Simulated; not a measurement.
`C[CH](O)[SnH3]` → `[CH2]` (triplet) + `O[CH2][SnH3]`  (formal loss of a carbene)

Computed with an electronic-structure code on PBE0-D4/def2-TZVP structures; ΔE is electronic, products minus reactants. CCSD(T)/CBS is the MP2 limit (def2-TZVPP, def2-QZVPP) plus CCSD(T) − MP2 in def2-TZVPP, frozen cores. This one scheme is used for every species. Functionals use def2-TZVPP. B3LYP here is the variant with VWN-RPA as its local correlation; programs differ in this. Triplets are unrestricted, without spin–orbit coupling. Elements past krypton have def2 core potentials. For Sn outer-core shells are correlated without core-valence functions, which leaves a few kJ/mol of doubt a bond. Each species was taken in one conformer, which may not be the lowest.

`C[CH](O)[SnH3]`:

Cartesian coordinates in Å:
```
C 0.488 1.361 -0.165
C -0.208 0.217 0.540
O 0.553 -0.285 1.628
Sn -0.534 -1.491 -0.756
H -0.112 1.737 -0.998
H 0.652 2.200 0.523
H 1.463 1.055 -0.553
H -1.196 0.550 0.888
H 0.750 0.445 2.225
H 0.971 -2.014 -1.370
H -1.536 -1.020 -2.064
H -1.291 -2.755 0.102
```

`[CH2]` (triplet):

```xyz
3

C     0.123    0.080    0.234
H    -0.248    0.912   -0.346
H     0.125   -0.992    0.112
```

`O[CH2][SnH3]`:

Z-matrix (Å, degrees):
```
C
Sn 1 2.175
O 1 1.413 2 112.6
H 1 1.096 2 109.6 3 -125.6
H 1 1.091 2 108.3 3 117.7
H 2 1.714 1 107.0 3 48.9
H 2 1.711 1 111.7 3 168.2
H 2 1.707 1 110.7 3 -69.5
H 3 0.960 1 108.8 2 -64.7
```

CCSD(T)/CBS gives +4.65 eV.

Another level gave +4.41 eV. Which?
A. B2PLYP/def2-TZVPP
B. ωB97X-V/def2-TZVPP
C. PBE-D4/def2-TZVPP
D. B3LYP/def2-TZVPP

D. B3LYP 4.41, PBE-D4 4.66, ωB97X-V 4.74, B2PLYP 4.51 eV.

Largest T1 diagnostic among the species: 0.012.

The D4 term adds +0.13 eV with B3LYP and +0.07 eV with PBE0; it sums over pairs of atoms, weighted by their polarisabilities, and B3LYP, whose exchange is more repulsive, gets the larger term. From PBE to PBE0 (25 % exact exchange), in def2-TZVPP and without D4, ΔE moves by −0.06 eV. In def2-TZVPP, CCSD(T) changes the Hartree–Fock value by +1.45 eV (the triples alone add +0.12 eV) and MP2 changes it by +1.59 eV.

CCSD(T)/CBS has its own doubt, a few kJ/mol and more with outer-core shells, so smaller differences from it don't rank the levels.

Wall times of runs on species here (3 to 12 atoms): PBE-D4/def2-TZVPP single point (3 runs), 0.5 to 2.3 s each on 2 to 4 threads; PBE0-D4/def2-TZVPP single point (3 runs), 0.5 to 2.5 s each on 2 to 4 threads; wB97X-V/def2-TZVPP single point (3 runs), 0.96 to 7 s each on 2 to 4 threads; MP2/def2-QZVPP single point (2 runs), 15 to 19 s each on 2 to 4 threads; PBE0-D4/def2-TZVP vibrational analysis (2 runs), 1.9 s to 1.7 min each on 2 threads; CCSD(T)/def2-TZVPP single point (3 runs), 1 s to 3.2 min each on 2 to 4 threads. They ran on various AMD EPYC, Arm Neoverse and Intel Xeon processors. The hosts were shared, so the times are rough. The program was a development build.
